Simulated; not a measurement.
Values are calculated unless marked as measured or tabulated.
The polonium ion Po66+, 18 electrons, occupied as [Ar] (the NIST ground configuration).

Level of theory: scalar-relativistic Kohn-Sham, SCAN, spin-polarised, spherical densities, finite nucleus; meta-GGA in the generalised Kohn-Sham scheme; Fermi nuclear charge, rms radius 5.5628 fm (a radial shooting solver on a logarithmic mesh with Libxc functionals).

Energy parts (eV):
| part | energy |
|---|---|
| total | -469177.80 |
| kinetic | 549835.55 |
| electron-nucleus | -1060511.62 |
| Hartree | 47192.76 |
| exchange-correlation | -5694.49 |

Orbitals (lengths in bohr, moments of r in powers of bohr; r(max) is where P^2 peaks):
orbital  occ.  eigenvalue (eV)      <r>    r(max)       <r^4>
1s          2        -98667.99  0.01554  0.009478   3.136e-07
2s          2        -22080.58  0.06482   0.05502  0.00004285
2p          6        -19623.45  0.05905   0.04599  0.00003565
3s          2        -8653.873   0.1587    0.1499    0.001214
3p          6        -7934.958   0.1583    0.1490    0.001275

The highest occupied level is 3p at -7935.0 eV. Summed over all electrons, <r^2> = 0.2675 bohr^2, which gives a Langevin (diamagnetic) susceptibility term of -0.212 x 10^-6 cm^3/mol.

Timing: the run behind this took 0.11 s on one thread (processor not recorded).
